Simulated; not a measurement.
Species: CH3I2Si (charge 0, doublet). It need not be the lowest isomer of its formula. 
Geometry from a B3LYP-D3(BJ)/def2-TZVP optimisation:
SMILES: C[Si](I)I
```xyz
7

C     -2.5572    -0.2363    -0.1983
Si    -0.7695    -0.0419    -0.7493
I      0.5229    -2.0036     0.0267
I      0.1344     2.0569     0.1986
H     -2.6045    -0.2869     0.8910
H     -3.1434     0.6177    -0.5403
H     -2.9738    -1.1541    -0.6153
```
Charge 0, spin multiplicity 2.

Property: atomisation energy (electronic, to ground-state atoms), in kJ/mol. Valence correlation only, unless marked. Open shells are spin-unrestricted. No spin-orbit coupling. The frozen core is the preceding noble-gas configuration, with the filled d and f shells of earlier blocks. Past Kr the def2 sets carry scalar-relativistic core potentials. The coupled-cluster limit lacks core correlation, which all-electron functionals hold. Basis-set limits of correlation are two-point, X^-3; Hartree-Fock from the larger set. [CCSD(T)-MP2]/basis is that difference in the basis named.

```tsv
level	program	atomisation energy (kJ/mol)
HF/def2-SVP	unnamed code	1565.6
HF/def2-TZVPP	unnamed code	1575.4
BLYP-D4/def2-TZVPD	unnamed code + dftd4	2122.8
B3LYP-D4/def2-TZVPD	unnamed code + dftd4	2132.1
PBE0-D3(BJ)/def2-TZVPD	unnamed code + dftd3	2165.7
BHLYP/def2-TZVPD	unnamed code	2047.7
r2SCANh-D4/def2-TZVPD	unnamed code + dftd4	2156.2
B2GP-PLYP/def2-TZVPD	unnamed code	2088.8
B2PLYP-D4/def2-TZVPD	unnamed code + dftd4	2106.7
B2PLYP/def2-TZVPD	unnamed code	2089.5
MP2/def2-SVP	unnamed code	1999.8
RI-MP2/def2-TZVPP	unnamed code	2098.3
CCSD(T)/def2-TZVPP	unnamed code	2061.5
RI-MP2/CBS(def2-TZVPP,def2-QZVPP)+[CCSD(T)-MP2]/def2-TZVPP	unnamed code	2132.6
CCSD(T)/CBS(def2-TZVPP,def2-QZVPP)	unnamed code	2135.4
```
